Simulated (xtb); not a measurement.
C15H3F18GaO6, SMILES FC(F)(F)C1=CC(=[O]->[Ga]23([O]1)([O]C(=CC(=[O]->2)C(F)(F)F)C(F)(F)F)[O]C(=CC(=[O]->3)C(F)(F)F)C(F)(F)F)C(F)(F)F (connectivity only; charge and spin as stated), neutral, multiplicity 1. All values are semi-empirical tight-binding results from xtb (GFN2-xTB unless named), good for trends rather than for accurate numbers. The structure is a stationary point at GFN2-xTB. Other conformers were not sampled.

For metal compounds this method's bond lengths and energies can be far off.

Computed properties:
```yaml
point_group_as_xtb_finds_it: C3
orbital_gap: 2.60 eV
zero_point_energy: 116.2 kcal/mol
G − E(el) at 298.15 K (modified RRHO): 69.8 kcal/mol
```
